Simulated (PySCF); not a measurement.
Species: AsBFH3.
SMILES: `FB[AsH2]`

Torsions of this conformer, `[F:1][BH:2][AsH2:3]`: H–As3–B2–F1 -46°, H–As3–B2–F1 -138°.

The closed-shell ground state was solved at several levels (PySCF, density fitting, gas phase). One conformer (not necessarily the lowest) at the GFN2-xTB geometry, without solvent, vibrations or thermal averaging. The calculation is non-relativistic and has no spin–orbit coupling, an omission that weighs most on arsenic.

| level | basis functions | total energy (Eh) | HOMO (eV) | LUMO (eV) | gap (eV) | dipole (D) |
| --- | --- | --- | --- | --- | --- | --- |
| PBE0/pcSseg-1 | 90 | -2361.7543 | -7.67 | -1.22 | 6.45 | 0.77 |
| wB97X-D/def2-SVPD | 105 | -2362.0688 | -9.45 | 0.60 | 10.05 | 0.78 |

(1) What might PBE0/def2-SVPD (105 basis functions) give for the same quantities?

(2) Over all these levels, which gives the widest orbital gap and which the narrowest?

(3) How far do the dipole and the HOMO energy spread over the levels?

Results:

(1) Total energy -2361.6352 Eh, HOMO -7.65 eV, LUMO -1.31 eV, gap 6.34 eV, dipole 0.77 D.

(2) wB97X-D/def2-SVPD (range-separated hybrid) has the widest, 10.05 eV, and PBE0/def2-SVPD (global hybrid, 25 % exact exchange) the narrowest, 6.34 eV. The two share the basis. From the narrowest to the widest the HOMO moves by -1.80 eV and the LUMO by +1.91 eV.

(3) The dipole runs from 0.77 to 0.78 D (mean 0.77 D) and the HOMO from -9.45 to -7.65 eV.

The pairwise dispersion term of wB97X-D wasn't added to the energies; at a given geometry it leaves orbitals and properties as they are.
